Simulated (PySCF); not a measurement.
Members of one series of related molecules.

All values: PBE0/pcSseg-1 (PySCF) at GFN2-xTB geometries, gas phase, one conformer each.

Task: Rank by HOMO energy, highest first.
A. `C=C[Si@@H]1C[C@H]1N(C)C`
B. `C=C(F)[C@@H]1C[C@@H]1N(C)C`
C. `C=C(F)[Si@@H]1C[C@@H]1N(C)CC`
D. `C[C@@H](F)[Si@H]1C[C@@H]1N(C)C`

Result: A (-5.94 eV), D (-6.12 eV), C (-6.29 eV), B (-6.50 eV).

Task: Rank by the lowest Hirshfeld charge on any atom, highest value first.
A. `C=C(F)[C@@H]1C[C@@H]1N(C)C`
B. `C=C(F)[Si@@H]1C[C@@H]1N(C)C`
C. `CN([C@@H]1[Si@H](C(=C)F)NC1)C`

Result: A (-0.146 e), B (-0.171 e), C (-0.253 e).

Task: Rank by LUMO energy, highest first.
A. `[C@H]1(N(C)C)C[Si@@H]1[C@@H](C)F`
B. `C=C(F)[Si@@H]1CC[C@@H]1N(C)C`
C. `C=C[Si@@H]1C[C@H]1N(C)C`

Result: A (0.44 eV), B (-0.52 eV), C (-0.74 eV).

All values together:

```csv
SMILES,change,formula,μ (D),HOMO (eV),LUMO (eV),lowest IAO charge (e),highest IAO charge (e),lowest Hirshfeld charge (e),highest Hirshfeld charge (e)
C=C(F)[Si@@H]1C[C@@H]1N(C)C,parent,C6H12FNSi,2.11,-6.21,-0.58,-0.529 (C),+0.762 (Si),-0.171 (C),+0.320 (Si)
C[C@@H](F)[Si@H]1C[C@@H]1N(C)C,H2 added to a C-C multiple bond,C6H14FNSi,1.60,-6.12,0.44,-0.539 (C),+0.764 (Si),-0.177 (C),+0.321 (Si)
C=C(CF)[Si@@H]1C[C@@H]1N(C)C,CH2 inserted into a C-F bond,C7H14FNSi,2.03,-6.13,-0.46,-0.534 (C),+0.769 (Si),-0.174 (C),+0.321 (Si)
C=C(F)[Si@@H]1C[C@@H]1N(C)CC,CH2 inserted into a N-C bond,C7H14FNSi,2.03,-6.29,-0.60,-0.525 (C),+0.756 (Si),-0.170 (C),+0.320 (Si)
C=C(F)[Si@@H]1C[C@@H]1N(C)[SiH3],C replaced by Si,C5H12FNSi2,1.34,-5.87,-0.70,-0.528 (C),+0.735 (Si),-0.167 (C),+0.342 (Si)
C=C[Si@@H]1C[C@H]1N(C)C,terminal F group replaced by H,C6H13NSi,0.82,-5.94,-0.74,-0.530 (C),+0.770 (Si),-0.174 (C),+0.318 (Si)
C=C(F)[C@@H]1C[C@@H]1N(C)C,Si replaced by C,C7H12FN,2.50,-6.50,0.53,-0.399 (C),+0.297 (C),-0.146 (C),+0.092 (C)
C=C(Cl)[Si@@H]1C[C@@H]1N(C)C,F replaced by Cl,C6H12ClNSi,1.42,-5.92,-0.76,-0.527 (C),+0.767 (Si),-0.173 (C),+0.308 (Si)
C=C(F)[Si@@H]1NC[C@@H]1N(C)C,NH inserted into a Si-C bond,C6H13FN2Si,2.22,-6.34,-0.68,-0.681 (N),+0.998 (Si),-0.253 (N),+0.390 (Si)
C=C(F)[Si@@H]1CC[C@@H]1N(C)C,CH2 inserted into a Si-C bond,C7H14FNSi,1.63,-6.05,-0.52,-0.536 (C),+0.847 (Si),-0.162 (C),+0.357 (Si)
```

Conformers: `[CH2:1]=[C:2]([F:3])[Si@@H:4]1[CH2:5][C@@H:6]1[N:7]([CH3:8])[CH3:9]` with C1–C2–Si4–C5 36°, C5–C6–N7–C8 75°; `[CH3:1][C@@H:2]([F:3])[Si@H:4]1[CH2:5][C@@H:6]1[N:7]([CH3:8])[CH3:9]` with C1–C2–Si4–C5 83°, C5–C6–N7–C8 79°; `[CH2:1]=[C:2]([CH2:3][F:4])[Si@@H:5]1[CH2:6][C@@H:7]1[N:8]([CH3:9])[CH3:10]` with C1–C2–C3–F4 -9°, C1–C2–Si5–C6 -162°, C6–C7–N8–C9 -160°; `[CH2:1]=[C:2]([F:3])[Si@@H:4]1[CH2:5][C@@H:6]1[N:7]([CH3:8])[CH2:9][CH3:10]` with C1–C2–Si4–C5 36°, C5–C6–N7–C8 -149°, C6–N7–C9–C10 -67°; `[CH2:1]=[C:2]([F:3])[Si@@H:4]1[CH2:5][C@@H:6]1[N:7]([CH3:8])[SiH3:9]` with C1–C2–Si4–C5 26°, C5–C6–N7–C8 -152°; `[CH2:1]=[CH:2][Si@@H:3]1[CH2:4][C@H:5]1[N:6]([CH3:7])[CH3:8]` with C1–C2–Si3–C4 22°, C4–C5–N6–C7 -78°; `[CH2:1]=[C:2]([F:3])[C@@H:4]1[CH2:5][C@@H:6]1[N:7]([CH3:8])[CH3:9]` with C1–C2–C4–C5 34°, C5–C6–N7–C8 80°; `[CH2:1]=[C:2]([Cl:3])[Si@@H:4]1[CH2:5][C@@H:6]1[N:7]([CH3:8])[CH3:9]` with C1–C2–Si4–C5 -158°, C5–C6–N7–C8 76°; `[CH2:1]=[C:2]([F:3])[Si@@H:4]1[NH:5][CH2:6][C@@H:7]1[N:8]([CH3:9])[CH3:10]` with C1–C2–Si4–N5 62°, C6–C7–N8–C9 67°; `[CH2:1]=[C:2]([F:3])[Si@@H:4]1[CH2:5][CH2:6][C@@H:7]1[N:8]([CH3:9])[CH3:10]` with C1–C2–Si4–C5 -154°, C6–C7–N8–C9 -168°, C2–Si4–C5–C6 -99°, Si4–C5–C6–C7 -16°, C5–C6–C7–N8 138°, C2–Si4–C7–C6 96°.

Task: Give the shifts from the parent, `C=C(F)[Si@@H]1C[C@@H]1N(C)C`.

Result: 
```
                          SMILES  change in μ (D)  change in HOMO (eV)  change in LUMO (eV)
  C[C@@H](F)[Si@H]1C[C@@H]1N(C)C            -0.51                +0.09                +1.02
    C=C(CF)[Si@@H]1C[C@@H]1N(C)C            -0.08                +0.08                +0.12
    C=C(F)[Si@@H]1C[C@@H]1N(C)CC            -0.08                -0.08                -0.02
C=C(F)[Si@@H]1C[C@@H]1N(C)[SiH3]            -0.77                +0.34                -0.12
         C=C[Si@@H]1C[C@H]1N(C)C            -1.29                +0.27                -0.16
      C=C(F)[C@@H]1C[C@@H]1N(C)C            +0.39                -0.29                +1.11
    C=C(Cl)[Si@@H]1C[C@@H]1N(C)C            -0.69                +0.29                -0.18
    C=C(F)[Si@@H]1NC[C@@H]1N(C)C            +0.11                -0.13                -0.10
    C=C(F)[Si@@H]1CC[C@@H]1N(C)C            -0.48                +0.16                +0.06
```

Cost: 10 timed runs behind this (PBE0/pcSseg-1 NMR shielding; inputs of 21 to 24 atoms) took 59 to 94 s of wall time each (median 71 s), on one thread of AMD EPYC 7R43 or Arm Neoverse V2. The hosts were shared with other jobs.
